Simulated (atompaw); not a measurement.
**selenium (Se): PAW (atompaw) pseudisation with PBE, scalar-relativistic reference atom.**

atompaw 4.2.0.5 was run on this input:

```
Se 34
GGA-PBE scalarrelativistic loggrid 1500 logderivrange -4 5 226
4 4 3 0 0 0
4 1 3.5
0 0 0
c
c
c
v
c
c
v
c
1
2.05 1.90 1.65 1.35
y
-0.25
n
y
-0.05
n
custom rrkj gramschmidtortho sinc
2 0.5 troulliermartins
2.05
2.05
2.05
2.05
PWSCFOUT
UPFDX 0.0125d0 UPFXMIN -7.d0 UPFZMESH 34.d0
END
```

Command:

```bash
atompaw < Se.input > Se.log
```

Output (summary file):

```
[... start of the log left out ...]
   4  1      3.5000000E+00 -7.9311398E-01

 Total energy
   Total                    :    -4859.61027513337467
   Valence                  :     -188.75586779262221

 PAW parameters:
       lmax =            1
         rc =    2.0522312497745778
        irc =         1067
   rc_shape =    1.9017645448821698
    rc_vloc =    1.6609845969866364
    rc_core =    1.3557405981982429
   Vloc: Norm-conserving Troullier-Martins with l= 2;e=   5.0000E-01
   Projector type: RRKJ pseudization + Gram-Schmidt ortho.
   Sinc^2 compensation charge shape zeroed at   1.9018E+00

 Number of basis functions     4
 No.   n  nodes  l      Energy         Cp coeff         Occ
  1    4    3    0   -0.1609390E+01  0.1000000E+01  0.2000000E+01
  2  999    4    0   -0.2500000E+00 -0.2377687E-02  0.0000000E+00
  3    4    2    1   -0.7931140E+00  0.1000000E+01  0.3500000E+01
  4  999    3    1   -0.5000000E-01 -0.7426571E-02  0.0000000E+00

 Eigenvalues of overlap operator (in the basis of projectors):
    1       -1.14424379E+04
    2       -3.96511957E+01
    3        8.12777392E-02
    4        2.62731127E+00

The overlap operator has at least one negative eigenvalue!
It might be not positive definite...
Program is stopping.
This probably means that your projectors are too similar
or that your PAW basis is incomplete.
Advice: try to change your input parameters (f.i. : reference energies).
```

The run stopped because the overlap operator built from these waves and projectors is not positive definite.

The run took about 2.6 s on one core of a shared server CPU.
